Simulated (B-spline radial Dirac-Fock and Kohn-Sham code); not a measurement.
# X-ray scattering factor of U⁴⁶⁺

System: uranium as U⁴⁶⁺, [Kr] 4d10.

Level of theory: configuration-average Dirac-Fock orbitals; a radial atomic solver. f₀ is the Fourier transform of the spherical electron density, S the Waller-Hartree incoherent function, and s = sin θ/λ.

| s (Å⁻¹) | f₀ | S |
| --- | --- | --- |
| 0 | 46.000 | 0.000 |
| 0.04 | 45.971 | 0.024 |
| 0.05 | 45.954 | 0.038 |
| 0.06 | 45.934 | 0.054 |
| 0.08 | 45.882 | 0.096 |
| 0.1 | 45.816 | 0.149 |
| 0.13 | 45.690 | 0.252 |
| 0.17 | 45.472 | 0.428 |
| 0.21 | 45.198 | 0.648 |
| 0.27 | 44.687 | 1.055 |
| 0.34 | 43.945 | 1.637 |
| 0.43 | 42.782 | 2.532 |
| 0.54 | 41.087 | 3.796 |
| 0.68 | 38.596 | 5.580 |
| 0.87 | 34.872 | 8.117 |
| 1.1 | 30.299 | 11.114 |
| 1.39 | 25.135 | 14.602 |
| 1.76 | 20.188 | 18.599 |
| 2.23 | 16.336 | 22.965 |
| 2.82 | 13.453 | 27.156 |
| 3.57 | 10.492 | 30.837 |
| 4.51 | 7.474 | 34.089 |
| 5.71 | 5.404 | 37.083 |

f₀ starts at the number of electrons, 46, and has fallen to half at s ≈ 1.55 Å⁻¹. The sum of ⟨r²⟩ over the electrons is 2.501 bohr².

Values without a named source are computed, but for edge energies of neutral atoms, which are taken from tables.
